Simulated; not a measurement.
Spin states of RbF, started from a rough parent molecule geometry. Each multiplicity (1, 3) was relaxed separately, from its own r2SCANh/def2-TZVP with def2 ECPs geometry; that of the singlet:

```xyz
2

Rb    -0.6273    -0.4999    -0.8548
F      0.6273     0.4999     0.8548
```

Charge 0. Energies are electronic, without zero-point terms. Runs at multiplicity 5 are not shown (unconverged, doubtful or too high), so this orders the listed states alone. The multiplicity alone is fixed; the spatial state is the one that the search reached.

Results with frozen-core CCSD(T)/def2-TZVP with def2 ECPs (restricted for the singlet, unrestricted otherwise):

```tsv
state	ΔE (kcal/mol)	<S²> of the reference	point group	bonding	Hessian
singlet	0.0	0.00	C∞v	same bonds	minimum
triplet	104.1	2.00	C∞v	separated Rb + F (closest contact Rb···F 5.8 Å)	shallow minimum of a very loose contact (lowest mode 5 cm⁻¹)
```

- singlet: Distances (Å): Rb1–F2 2.359.
- triplet: Shortest distance (Å): Rb1···F2 5.84.

Frozen orbitals beyond the core potentials: 1. Spin–orbit coupling is left out, which matters for heavy atoms.
triplet: Which piece holds the spin is not read from the run.
triplet: Distances between the pieces and their soft modes are only loosely converged.
